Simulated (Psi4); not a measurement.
triethylamine (C6H15N), singlet, at a GFN2-xTB geometry. Base run: B3LYP/6-31G (Psi4 1.11).

The Psi4 input:
```
memory 2 GB

molecule mol {
0 1
  C    -1.657347    1.962932   -0.087266
  C    -0.582489    1.153588   -0.804510
  N     0.235925    0.364944    0.103015
  C    -0.504080   -0.596040    0.902047
  C    -1.194311   -1.738324    0.145011
  C     1.392961   -0.185355   -0.585318
  C     2.416122   -0.798031    0.364719
  H    -1.224894    2.472324    0.769766
  H    -2.063240    2.707117   -0.768481
  H    -2.476661    1.334531    0.251694
  H    -1.049892    0.535263   -1.591671
  H     0.094425    1.853335   -1.304804
  H     0.192266   -1.019775    1.628118
  H    -1.253822   -0.039628    1.467663
  H    -0.470196   -2.340082   -0.399006
  H    -1.926483   -1.353022   -0.560593
  H    -1.709114   -2.381759    0.854174
  H     1.109901   -0.928626   -1.352025
  H     1.869945    0.649902   -1.107796
  H     2.080297   -1.754137    0.757325
  H     3.350003   -0.961934   -0.167838
  H     2.600855   -0.120737    1.194264
}

set basis 6-31g
set reference rks

energy('b3lyp')
print_variables()
```

The base run was repeated with changes; each row names its change, and settings that it needs were set with it.

```json
[
 {"change": "base", "ΔE vs base (µEh)": "0.0", "SCF cycles": "8", "grid points": "459262", "basis functions": "93"},
 {"change": "scf_type = dfdirj+cosx", "ΔE vs base (µEh)": "-71.0", "SCF cycles": "9", "grid points": "459262", "basis functions": "93"},
 {"change": "df_basis_scf = cc-pvtz-jkfit", "ΔE vs base (µEh)": "36.8", "SCF cycles": "8", "grid points": "459262", "basis functions": "93"},
 {"change": "level_shift = 1.0", "ΔE vs base (µEh)": "0.0", "SCF cycles": "8", "grid points": "459262", "basis functions": "93"},
 {"change": "scf_type = disk_df", "ΔE vs base (µEh)": "0.0", "SCF cycles": "8", "grid points": "459262", "basis functions": "93"},
 {"change": "basis_guess = sto-3g", "ΔE vs base (µEh)": "0.0", "SCF cycles": "7", "grid points": "459262", "basis functions": "93"},
 {"change": "level_shift = 0.3", "ΔE vs base (µEh)": "0.0", "SCF cycles": "8", "grid points": "459262", "basis functions": "93"},
 {"change": "guess = gwh", "ΔE vs base (µEh)": "0.0", "SCF cycles": "10", "grid points": "459262", "basis functions": "93"},
 {"change": "cholesky_tolerance = 1e-3 (with scf_type cd)", "ΔE vs base (µEh)": "-8459", "SCF cycles": "8", "grid points": "459262", "basis functions": "93"},
 {"change": "dft_spherical_points = 434", "ΔE vs base (µEh)": "-18.3", "SCF cycles": "8", "grid points": "659548", "basis functions": "93"},
 {"change": "dft_radial_scheme = becke", "ΔE vs base (µEh)": "0.4", "SCF cycles": "8", "grid points": "407366", "basis functions": "93"},
 {"change": "dft_radial_points = 50", "ΔE vs base (µEh)": "-0.3", "SCF cycles": "8", "grid points": "310985", "basis functions": "93"},
 {"change": "scf_type = out_of_core", "ΔE vs base (µEh)": "57.7", "SCF cycles": "8", "grid points": "459262", "basis functions": "93"}
]
```
